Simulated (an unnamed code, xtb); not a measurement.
## Redistribution: C2H5Br + C2HClF2 → C2H5Cl + C2HBrF2

Species: C2H5Br (bromoethane) `CCBr`, singlet; C2HClF2 `F/C=C(\F)Cl`, singlet; C2H5Cl (chloroethane) `CCCl`, singlet; C2HBrF2 `F/C=C(\F)Br`, singlet. The partners trade Br for Cl; both sit on C, so the bond types are kept.

Shapes, held fixed at every level: PBE0-D4/def2-TZVP. Programs: unnamed code, xtb 6.7.1. Electronic energies: no zero-point or thermal term.

Task: Estimate ΔE of this reaction.

Result: The highest level, CCSD(T)/def2-TZVPP, gives ΔE = +6.3 kJ/mol; the levels span -4.0 to +7.4. They disagree on the sign: 7 of 8 are positive. The column of differences is taken from that level and isn't an error. No measured value is set beside it here. Relativity is left out for Br. Outer-core shells of Br are correlated, in sets that cover them unevenly. Core time is wall time times threads, on shared x86 and Arm servers, and rough.

```
               level                   kind  ΔE (kJ/mol)  less CCSD(T)/def2-TZVPP core time (sum over the molecules)
            GFN1-xTB         semi-empirical         -4.0                    -10.3                                  –
       HF/def2-TZVPP           Hartree–Fock         +7.4                     +1.1                                  –
   PBE-D4/def2-TZVPP                    GGA         +6.4                     +0.1                               19 s
r2SCAN-D4/def2-TZVPP               meta-GGA         +7.2                     +0.9                               39 s
 B3LYP-D4/def2-TZVPP          global hybrid         +6.1                     -0.2                               30 s
  PBE0-D4/def2-TZVPP          global hybrid         +7.0                     +0.7                               24 s
   B2PLYP/def2-TZVPP          double hybrid         +6.4                     +0.1                               41 s
  CCSD(T)/def2-TZVPP  coupled cluster or CI         +6.3                      0.0                             10 min
```

Time and hardware: 47 timed runs behind this, on 1 to 2 threads of various AMD EPYC, Arm Neoverse and Intel Xeon processors (where recorded). Of these: xtb (20 runs), each on one thread; PBE0-D4/def2-TZVP vibrational analysis in the unnamed code (3 runs, 6 to 8 atoms), 32 to 66 s each on 2 threads. Each time covers all that its run computed. Some hosts were shared with other jobs. The unnamed code was a development build.
